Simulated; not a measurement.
Consider the formal exchange of groups at the Si–N bond: `C/C(F)=N/[SiH3]` + `[F][GaH2]` → `[F][GaH][SiH3]` + `CC(=N)F`.

Gas-phase electronic energies from the program, PBE0-D4/def2-TZVP geometries. CBS: MP2 limit from def2 TZ/QZ plus the TZ coupled-cluster correction, frozen cores. DFT in def2-TZVPP. B3LYP here is the variant with VWN-RPA as its local correlation; programs differ in this. HSE06 is defined as in plane-wave codes. For Ga outer-core shells are correlated without core-valence functions, which leaves a few kJ/mol of doubt a bond. Scalar relativity is left out up to krypton. One conformer a species, not always the lowest.

| level | ΔE (kJ/mol) | difference from CCSD(T)/CBS |
| --- | --- | --- |
| LDA (SPW92) | 21.2 | -6.9 |
| PBE-D4 | 16.9 | -11.2 |
| revPBE-D4 | 20.9 | -7.2 |
| BLYP-D4 | 29.9 | 1.8 |
| r2SCAN-D4 | 29.3 | 1.2 |
| B97M-V | 33.9 | 5.8 |
| PBE0-D4 | 20.4 | -7.7 |
| B3LYP-D4 | 31.4 | 3.3 |
| r2SCANh-D4 | 29.4 | 1.3 |
| r2SCAN0-D4 | 29.7 | 1.6 |
| HSE06-D4 | 20.3 | -7.8 |
| BHLYP-D4 | 35.3 | 7.2 |
| CAM-B3LYP-D4 | 36.1 | 8.0 |
| ωB97X-V | 31.1 | 3.0 |
| ωB97M-V | 33.1 | 5.0 |
| PBE-QIDH | 29.5 | 1.4 |
| PBE | 15.3 | -12.8 |
| revPBE | 13.4 | -14.7 |
| r2SCAN | 28.6 | 0.5 |
| PBE0 | 19.0 | -9.1 |
| B3LYP | 28.9 | 0.8 |
| r2SCANh | 28.8 | 0.7 |
| r2SCAN0 | 29.0 | 0.9 |
| HSE06 | 19.0 | -9.1 |
| BHLYP | 35.2 | 7.1 |
| CAM-B3LYP | 34.8 | 6.7 |
| LC-ωPBE | 26.8 | -1.3 |
| RPA@PBE/def2-TZVPP | 29.7 | 1.6 |
| MP2/def2-SVP | 38.0 | 9.9 |
| CCSD/def2-SVP | 27.9 | -0.2 |
| CCSD(T)/def2-SVP | 28.1 | 0.0 |
| HF/def2-TZVPP | 42.8 | 14.7 |
| MP2/def2-TZVPP | 39.9 | 11.8 |
| SCS-MP2/def2-TZVPP | 40.3 | 12.2 |
| CCSD/def2-TZVPP | 29.9 | 1.8 |
| CCSD(T)/def2-TZVPP | 29.7 | 1.6 |
| HF/def2-QZVPP | 44.2 | 16.1 |
| SCS-MP2/def2-QZVPP | 40.3 | 12.2 |
| HF/CBS(def2) | 44.4 | 16.3 |
| CCSD/CBS(def2) | 28.3 | 0.2 |
| CCSD(T)/CBS | 28.1 | 0 |

Largest T1 diagnostic among the species: 0.014.

From BLYP to BHLYP (50 % exact exchange), in def2-TZVPP and without D4, ΔE moves by +9.3 kJ/mol. Leaving LDA and LC-ωPBE aside and taking each functional with its dispersion term where it has one, the values spread over 19.2 kJ/mol, from PBE-D4 to CAM-B3LYP-D4. LDA lies +5.9 kJ/mol from PBE without D4.

CCSD(T)/CBS has its own doubt, a few kJ/mol and more with outer-core shells, so smaller differences from it don't rank the levels.

Wall times of runs on species here (4 to 11 atoms): revPBE-D4/def2-TZVPP single point (4 runs), 1 to 1.8 s each on 2 to 4 threads; PBE0-D4/def2-TZVPP single point (4 runs), 1.4 to 2.5 s each on 2 to 4 threads; CCSD(T)/def2-SVP single point (4 runs), 1.7 to 2.7 s each on 2 to 4 threads; r2SCANh-D4/def2-TZVPP single point (4 runs), 2.1 to 4.2 s each on 2 to 4 threads; CCSD(T)/def2-QZVPP single point, 7 s on one NVIDIA H100 GPU, with 2 threads; PBE0-D4/def2-TZVP vibrational analysis (4 runs), 27 to 87 s each on 2 to 4 threads. They ran on Arm Neoverse V1 or Intel Xeon 6975P-C (where recorded). Some hosts and some GPUs were shared with other jobs. The program was a development build.
